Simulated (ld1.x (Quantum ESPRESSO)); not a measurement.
**Pb: PAW pseudisation with PBE, scalar-relativistic reference atom.**

Pb, PAW, made with ld1.x (Quantum ESPRESSO) 7.5 (PBE, scalar-relativistic). Core [Xe] 4f14 5d10, reference 6s2 6p0 (charge +2). Waves: 6s (bound): rcut 1.85, rcutus 2.05 bohr; 6s channel at -1.7 Ry: rcut 1.85, rcutus 2.05 bohr; 6p (bound, empty): rcut 1.85, rcutus 2.25 bohr; 6p channel at -0.85 Ry: rcut 1.85, rcutus 2.25 bohr. Local part: all-electron potential smoothed inside 1.60 bohr (lloc = -2). Core correction: a·sin(br)/r model core, default radius (core density twice the valence density). Augmentation charge: PSQ, inside the norm-conserving radii.

All-electron outer shells of the reference configuration (PBE, scalar-relativistic, ld1.x):

```csv
shell,level (eV),outermost node (bohr),outermost maximum (bohr)
6s,-27.44,1.01,1.93
6p,-17.17,1.18,2.41
```

What the tests gave:

| Item | Value |
| --- | --- |
| Cutoffs needed | 8 Ry and 12 Ry (the cutoffs (Ry, on a coarse ladder) from which the occupation-weighted sum of valence levels, in a spherical-Bessel basis at the reference potential, stays within 10 and 1 mRy of its value at 400 Ry) |
| Ghost test | ghost state, extra bound levels that the all-electron valence spectrum of the same l lacks: d at -19.6 eV; a true bound ghost makes a file unfit for plane-wave use (spherical-Bessel basis up to 400 Ry, 20 bohr box) |
| Configuration tests | test run stopped at test 4 of 7 (negative rho) |
| Lowest eigenvalue of the overlap operator | 0.40 (s channel) |
| Density cutoff estimated by the generator | 79 Ry |

Generation and tests took about 2 s on one core of a shared server CPU.
